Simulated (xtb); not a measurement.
2,2-difluorooxete (C3H2F2O), SMILES FC1(F)C=CO1. All values are semi-empirical tight-binding results from xtb (GFN2-xTB unless named), good for trends rather than for accurate numbers. The structure is a stationary point at GFN2-xTB.

Optimised geometry:

```xyz
8

F     -1.1435    -0.0230     1.0713
C     -0.3458    -0.0462     0.0000
F     -1.1435    -0.0230    -1.0713
C      0.8126    -1.0194     0.0000
C      1.5923     0.0618     0.0000
O      0.5875     1.0234     0.0000
H      0.8993    -2.0813     0.0000
H      2.6290     0.3317     0.0000
```
Charge 0, spin multiplicity 1.

```
Item                                             Result
----------------------------------------  -------------
point group as xtb finds it                          Cs
orbital gap                                     4.62 eV
dipole moment                                    3.30 D
zero-point energy                         28.5 kcal/mol
G − E(el) at 298.15 K (modified RRHO)     10.7 kcal/mol
static polarisability (D4 model)             39.8 bohr³
solvation energy, GFN2-xTB/ALPB(water)    -2.2 kcal/mol
solvation energy, GFN2-xTB/ALPB(acetone)  -4.5 kcal/mol
```

Problem. Give the IR lines (harmonic; lines under 4 % of the strongest left out, lines within 3 cm⁻¹ merged). (An estimate is asked for; the answer gives what the named calculation found.)

Solution. ν (cm⁻¹): 431 (w), 705 (w), 935 (m), 964 (w), 1026 (w), 1049 (m), 1104 (vs), 1212 (m), 1269 (s), 1632 (w) (against the strongest line: vs over 80 %, s over 45 %, m over 15 %, w over 4 %, vw less)

Computed atomic charges and the Wiberg bond orders between heavy atoms:
charges (e) F1 -0.20, C2 0.47, F3 -0.20, C4 -0.10, C5 0.12, O6 -0.28, H7 0.09, H8 0.09. Bond orders F1–C2 0.96, C2–F3 0.96, C2–C4 0.95, C4–C5 1.85, C2–O6 0.94, C5–O6 1.02.
